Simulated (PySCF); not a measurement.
# Core levels of `[F][Ga]([F])[F]`, F3Ga

Bonds (- single, = double, # triple, : aromatic): F1-Ga2 1.727 Å, Ga2-F3 1.728 Å, Ga2-F4 1.727 Å.

Level of theory for the core levels: PBE0/pcJ-1 (dyall-v2z on Ga), gas phase, Gaussian nuclear model, structure from PBE0-D3(BJ)/def2-SVP (PySCF integrals, density fitting).

Spinor energies are not binding energies: they lack relaxation and carry the functional's self-interaction error, while the splittings of deep shells compare well with spectra.

Problem. List the spinor energies −ε of Ga2 between 25 eV and 9 keV with their spin–orbit splittings (two-component X2C with spin–orbit coupling (screened-nuclear two-electron part)).

Solution. 
```csv
shell,−ε (eV),splitting (eV)
2s,1283.3,
2p1/2,1134.9,27.55
2p3/2,1107.3,
3s,158.34,
3p1/2,109.97,3.68
3p3/2,106.29,
3d3/2,25.42,0.47
```

Problem. What binding energies does ΔSCF with one localised hole give?

Solution. 
| atom | line | binding energy (eV) | −ε less binding energy (eV) | partner line (eV) |
| --- | --- | --- | --- | --- |
| Ga2 | 2p3/2 | 1124.28 | -16.98 | 2p1/2 1151.83 |

−ε falls short of the binding energy where the functional's self-interaction lifts the orbital by more than relaxation lowers the ion. The partner line adds the orbital splitting. Absolute values are off by a few eV, shifts between compounds are better.

Time and hardware: the PySCF run behind this (4 atoms in its input) needed 15 s of wall time on one thread of AMD EPYC 7B13, with a peak memory of 0.78 GiB. The host was shared, so the time is rough.
